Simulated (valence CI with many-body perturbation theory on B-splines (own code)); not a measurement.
Pa⁵⁹⁺: one-electron terms

Computed by relativistic CI+MBPT: four valence electrons over a frozen Dirac-Fock core [Ar] 3d10, a basis of 11 s, 11 p, 9 d, 7 f, 5 g, 2 h, 1 i functions for each j, with the one-electron correlation potential Σ1, the two-electron term Σ2, the three-electron term Σ3, Breit, model QED; selected CI, second order for the rest (own B-spline code, finite nucleus).

The last digits are not significant, and no measured levels were compared; by estimate large intervals hold to a few tenths of a per cent, small ones and those within an open d or f shell to about a per cent.

These are the spectroscopic orbitals of the CI (the correlating ones are not listed), shaped by the core and the other valence electrons. h is the expectation value of the core's Dirac-Fock operator, without the valence repulsion; Σ1 is computed up to l = 3 at one energy for each symmetry, that of its lowest orbital but kept below the first core excitation, so for empty shells it is not the orbital's own correlation shift; Breit and QED include the response of the core.

```tsv
Orbital	h (hartree)	Σ1 (cm⁻¹)	Breit (cm⁻¹)	QED (cm⁻¹)	⟨r⟩ (bohr)
4s1/2	-163.93	-16599	35375	26969	0.2928
5s1/2	-98.75	-6113	15949	12538	0.4879
6s1/2	-65.983	-2992	8356	6746	0.7343
7s1/2	-47.192	-1714	4986	4055	1.030
4p1/2	-158.63	-18093	55316	3272	0.2876
5p1/2	-96.145	-6704	25202	1538	0.4869
6p1/2	-64.531	-3328	13348	842	0.7364
7p1/2	-46.302	-1920	8030	511	1.035
4p3/2	-147.34	-14274	29058	4706	0.3114
5p3/2	-90.771	-5724	13539	2241	0.5172
6p3/2	-61.556	-2942	8320	1241	0.7731
7p3/2	-44.485	-1730	5062	759	1.079
4d3/2	-139.61	-17130	24787	-966	0.2968
5d3/2	-87.033	-6635	11681	-413	0.5088
6d3/2	-59.473	-3388	6440	-218	0.7700
4d5/2	-137.27	-15645	15891	197	0.3031
5d5/2	-85.883	-6060	7189	139	0.5165
6d5/2	-58.822	-3097	3990	90.5	0.7792
4f5/2	-129.2	-16233	11216	-843	0.2711
5f5/2	-82.259	-5316	4744	-397	0.4913
4f7/2	-128.49	-15123	5269	-338	0.2738
5f7/2	-81.866	-4980	2290	-143	0.4946
5g7/2	-79.879		613	-109	0.4460
5g9/2	-79.708		79.3	8.2	0.4476
```

Among the shells of the start configuration 4s2 4p2, Σ1 is largest in size for 4p1/2, where it is 0.052 % of h.

Lowest root of each symmetry, sizes in configuration state functions:

```csv
J,Parity,Roots,Reference,Variational,Second order,Change by selected CI (cm⁻¹),Change by second order (cm⁻¹)
0,even,8,34,16231,47763,-8599,-1
1,even,10,70,36146,147560,-6827,-4
2,even,16,106,39997,273650,-7609,-21
3,even,11,96,39997,345719,-12993,-39
4,even,6,82,39998,272804,-14467,-32
5,even,2,47,24147,245702,-9020,-24
0,odd,3,16,10222,53186,-9425,-4
1,odd,8,44,29546,148973,-10851,-5
2,odd,10,57,40000,264704,-8573,-6
3,odd,7,53,39998,355651,-11229,-20
4,odd,3,37,30469,307712,-9570,-16
```

Time and hardware: the run behind this took 3 min of wall time on one thread of Intel Xeon Platinum 8559C (Emerald Rapids). The host was shared with other jobs, which can slow a run.
